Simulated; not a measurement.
All-electron atom: Sg III in [Rn] 5f14 6d3.5 7s0.5 (fractional occupations, a model configuration).

Calculated with a radial shooting solver on a logarithmic mesh with Libxc functionals: scalar-relativistic Kohn-Sham, BLYP, spin-polarised, spherical densities, point nucleus; open shells are filled with parallel spins first (spin-orbit coupling, left out, can overturn this in heavy ions).

Energy parts (hartree):
part                        energy
total                  -40534.9234
kinetic                 51912.2562
electron-nucleus      -106443.5931
Hartree                 14612.7889
exchange-correlation     -616.3753

Orbitals (lengths in bohr, moments of r in powers of bohr; <r^-3> diverges for s and p1/2; r(max) is where P^2 peaks; r(90%) holds 90 % of the orbital's charge):
| orbital | occ. | eigenvalue (hartree) | r(max) | <r^-3> | <r^2> | r(90%) |
|---|---|---|---|---|---|---|
| 1s up | 1 | -6121.135 | 0.006025 | - | 0.0001685 | 0.0204 |
| 1s down | 1 | -6121.135 | 0.006025 | - | 0.0001685 | 0.0204 |
| 2s up | 1 | -1213.887 | 0.03796 | - | 0.002473 | 0.0716 |
| 2s down | 1 | -1213.884 | 0.03796 | - | 0.002473 | 0.0716 |
| 2p up | 3 | -941.4308 | 0.03432 | 89440 | 0.002455 | 0.0734 |
| 2p down | 3 | -941.4280 | 0.03432 | 89440 | 0.002455 | 0.0734 |
| 3s up | 1 | -320.3203 | 0.1090 | - | 0.01599 | 0.174 |
| 3s down | 1 | -320.3194 | 0.1090 | - | 0.01599 | 0.174 |
| 3p up | 3 | -247.1048 | 0.1161 | 22990 | 0.01854 | 0.189 |
| 3p down | 3 | -247.1039 | 0.1161 | 22990 | 0.01854 | 0.189 |
| 3d up | 5 | -198.3015 | 0.09577 | 2178 | 0.01569 | 0.179 |
| 3d down | 5 | -198.2995 | 0.09577 | 2178 | 0.01569 | 0.179 |
| 4s up | 1 | -88.81079 | 0.2417 | - | 0.07190 | 0.361 |
| 4s down | 1 | -88.80830 | 0.2417 | - | 0.07190 | 0.361 |
| 4p up | 3 | -65.11283 | 0.2667 | 6500 | 0.08875 | 0.403 |
| 4p down | 3 | -65.11055 | 0.2667 | 6500 | 0.08875 | 0.403 |
| 4d up | 5 | -46.51715 | 0.2692 | 576.0 | 0.09572 | 0.425 |
| 4d down | 5 | -46.51443 | 0.2692 | 576.0 | 0.09571 | 0.425 |
| 4f up | 7 | -28.45939 | 0.2283 | 134.5 | 0.08822 | 0.421 |
| 4f down | 7 | -28.45685 | 0.2283 | 134.5 | 0.08821 | 0.421 |
| 5s up | 1 | -22.01840 | 0.4862 | - | 0.2845 | 0.710 |
| 5s down | 1 | -22.01242 | 0.4862 | - | 0.2846 | 0.710 |
| 5p up | 3 | -14.28656 | 0.5516 | 1769 | 0.3767 | 0.821 |
| 5p down | 3 | -14.28137 | 0.5516 | 1768 | 0.3767 | 0.821 |
| 5d up | 5 | -7.71721 | 0.6104 | 134.6 | 0.4967 | 0.957 |
| 5d down | 5 | -7.71198 | 0.6104 | 134.6 | 0.4962 | 0.957 |
| 6s up | 1 | -3.98615 | 0.9957 | - | 1.300 | 1.53 |
| 6s down | 1 | -3.95802 | 0.9936 | - | 1.287 | 1.52 |
| 6p up | 3 | -2.12240 | 1.221 | 291.5 | 2.111 | 1.97 |
| 6p down | 3 | -2.06744 | 1.214 | 299.4 | 2.078 | 1.96 |
| 5f up | 7 | -1.71341 | 0.7036 | 19.67 | 0.8890 | 1.34 |
| 5f down | 7 | -1.69853 | 0.7031 | 19.86 | 0.8740 | 1.33 |
| 7s up | 0.5 | -0.81456 | 2.378 | - | 7.794 | 3.77 |
| 7s down | 0 | -0.74934 | 2.408 | - | 8.179 | 3.88 |
| 6d up | 3.5 | -0.74433 | 1.701 | 10.80 | 4.949 | 3.12 |
| 6d down | 0 | -0.66973 | 1.689 | 10.79 | 5.129 | 3.20 |

The highest occupied level is 6d up at -20.254 eV. The configuration is held as typed, so some empty levels lie below it. Summed over all electrons, <r^2> = 59.70 bohr^2, which gives a Langevin (diamagnetic) susceptibility term of -47.3 x 10^-6 cm^3/mol. Spin moment in Bohr magnetons: 4.

Timing: the run behind this took 0.31 s of wall time on one thread (processor not recorded).
